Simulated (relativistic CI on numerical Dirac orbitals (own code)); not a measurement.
Method of calculation: Dirac-Coulomb-Breit CI, separate exchange-only KLI orbitals for each configuration, model QED, unscaled Slater integrals (own radial code, finite nucleus).

The strongest absorption lines from the ground level of an ion, among the configurations computed and to levels below about 286 eV (vacuum wavelength in Å, gf): 49.471 (27), 60.856 (0.22), 69.644 (0.38), 87.025 (3.7), 89.440 (0.15), 92.658 (1.1), 119.47 (1.6), 157.03 (3.3).

(1) Which ion is it?
A. Lv16+
B. Lv18+
C. Fl14+
D. Cn12+

## Answers

(1) A. Lv16+ has 100 electrons and the ground level 5f14.6s2.6p6 1S_0; the strongest line goes to 5f13.6s2.6p6.5g 1P°_1. The pattern of lines fixes the number of electrons, and along that sequence the line energies rise steadily with the charge (about as its square where n changes within one kind of shell, about linearly where n is kept but much faster in heavy ions where fine structure, which grows about as Z⁴, sets the gap, and irregularly where shells cross), which fixes Z. Configurations outside the model, such as inner-shell arrays, can give stronger lines. At this charge energies of transitions that change n are usually good to better than 1 %, and those within a shell (Δn = 0) to a few per cent.

LS names give the leading component of a level, which can be under half, so a name can repeat, a term be missing and a line seem to break the LS rules.

Time and hardware: the run behind this needed 3.5 s (wall time) on one thread of AMD EPYC 7R43 (Zen 3). The host was shared, so the time is rough.
